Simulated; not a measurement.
C₃H₉O₃Si, charge -1, singlet, at a GFN2-xTB geometry (a state made from the parent by changing its charge) (a gas-phase anion, which may not be bound at this level); BHLYP/STO-3G.

Input for the program:
Input:
```yaml
crystal:
  periodic: [false, false, false]
  atoms:
    - {symbol: C, position_ang: [2.31898945, -0.90137302, 0.32060988]}
    - {symbol: O, position_ang: [1.51693698, 0.20920580, 0.44622193]}
    - {symbol: Si, position_ang: [0.01065240, 0.18926801, -0.30009371]}
    - {symbol: C, position_ang: [-0.40560003, 2.05661471, -0.22009697]}
    - {symbol: O, position_ang: [-0.10668138, -0.51520032, -1.66591919]}
    - {symbol: O, position_ang: [-0.94104162, -0.49697981, 0.93385492]}
    - {symbol: C, position_ang: [-2.26497777, -0.73751790, 0.65520714]}
    - {symbol: H, position_ang: [1.98635716, -1.71383252, 0.98176585]}
    - {symbol: H, position_ang: [2.30383071, -1.28254932, -0.70646540]}
    - {symbol: H, position_ang: [3.34988408, -0.63293140, 0.58827240]}
    - {symbol: H, position_ang: [-1.46303912, 2.19486704, -0.43791810]}
    - {symbol: H, position_ang: [0.15301847, 2.61444491, -0.96550509]}
    - {symbol: H, position_ang: [-0.20419537, 2.49973123, 0.75055198]}
    - {symbol: H, position_ang: [-2.69515271, -1.36139720, 1.44976342]}
    - {symbol: H, position_ang: [-2.84108961, 0.19940649, 0.59997268]}
    - {symbol: H, position_ang: [-2.38292874, -1.25003942, -0.30670752]}
basis:
  gaussian:
    orbitals: STO-3G
hamiltonian:
  xc: {name: BHLYP}
total_charge: -1
```

### Question
Predict the main parts of the log of this run.

### Answer

```
Functional definition: BHLYP
658 factors; integrals over basis functions are off by at most 3.3e-5 eV
mean field evaluation 1: about -17047.8697 eV, gradient 3.9e1 eV
mean field evaluation 2: about -17042.1372 eV, gradient 6.8e1 eV
mean field evaluation 4: about -17053.8757 eV, gradient 2.1e0 eV
mean field evaluation 8: about -17053.9935 eV, gradient 1.2e-1 eV
mean field evaluation 16: about -17053.9936 eV, gradient 1.1e-5 eV
mean field -17053.99358250 eV, -626.7227045447 hartree, gradient 1.1e-5 eV, S^2 0.000000; 0 other end points of the search recorded, 0 dependent functions left out
reference -17053.99373665 eV, -626.7227102099 hartree; 33, 33 occupied and 15, 15 virtual orbitals, 658 factors
Total energy: -17053.99373665 eV, -626.7227102099 hartree
```
